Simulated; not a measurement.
Coulomb parameter of the 5f shell of neutral uranium in the model configuration [Rn] 5f2.5 6d1.5 7s2, as a second difference U = [E(n + 0.25) + E(n - 0.25) - 2 E(n)] / (0.25)^2 with all orbitals relaxed. "Bare": the charge of the atom changes with n. "Screened": the 6d shell takes up the change at fixed total charge, which measures U(5f,5f) + U(6d,6d) - 2 U(5f,6d). All-electron calculation, Dirac Kohn-Sham, PBE, spin-unpolarised, spherical densities, finite nucleus; open shells are shared between the two j in proportion to 2j + 1; Fermi nuclear charge, rms radius 5.8571 fm. Program: a radial shooting solver on a logarithmic mesh with Libxc functionals.

case	configuration	E - E(n) (eV)
start	[Rn] 5f2.5 6d1.5 7s2	0.000
bare +0.25	[Rn] 5f2.75 6d1.5 7s2	-0.882
bare -0.25	[Rn] 5f2.25 6d1.5 7s2	1.476
screened +0.25	[Rn] 5f2.75 6d1.25 7s2	-0.420
screened -0.25	[Rn] 5f2.25 6d1.75 7s2	0.557

U(bare) = 9.504 eV, U(screened by 6d) = 2.201 eV, against the Slater integral F0(5f,5f) = 17.001 eV with frozen orbitals. The step up makes a negative ion, whose loosely bound charge lowers the bare value.

Timing: 5 timed runs behind this took 0.23 to 0.27 s of wall time each (median 0.25 s), on one thread of Intel Xeon Platinum 8488C. The hosts were shared with other jobs, which can slow a run.
